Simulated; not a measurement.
An input meant for the cluster Zr₂C₂ (charge 0, singlet).

```yaml
crystal:
  periodic: [false, false, false]
  atoms:
    - {symbol: Zr, position_ang: [-0.346341, 1.754241, 0.278131]}
    - {symbol: Zr, position_ang: [-0.758048, -0.307241, -1.091833]}
    - {symbol: C, position_ang: [0.527483, -0.114462, 0.627693]}
    - {symbol: C, position_ang: [0.576896, -1.332539, 0.186008]}
basis:
  gaussian: {orbitals: def2-SVPD, final_grid: {core_spheres: 5, valence_spheres: 4, degree: 11}}
hamiltonian: {xc: {name: wB97M-V}}
smearing: {width: 0.1}
output: {forces: true}
```

```sh
$ dft run in.yaml --threads 4 --pin off --events-out ev --progress --plain --max-ram 3916MiB
```

It prints (some lines left out):

```
Error: YAML parse error: error: line 11 column 1: unknown field `smearing`, expected one of crystal, accuracy, basis, kpoints, hamiltonian, magnetization, projection, total_charge, correlation, batch, efield, external_charges, scf, relax, neb, saddle, md, ramp, phonons, dielectric, real_time, elastic, magnetic_configurations, gw, evaluate, workflow, output, checkpoint, execution
 9 |   gaussian: {orbitals: def2-SVPD, final_grid: {core_spheres: 5, v…
10 | hamiltonian: {xc: {name: wB97M-V}}
11 | smearing: {width: 0.1}
12 | output: {forces: true}
```

(1) What is wrong with this run?

## Answers

(1) The input holds a key that doesn't belong there. The program refused the input.

The calculation behind this (4 atoms in its input) lasted 0.05 s of wall time on 4 threads of Arm Neoverse V1. The host was shared, so the time is rough. The program was a development build.
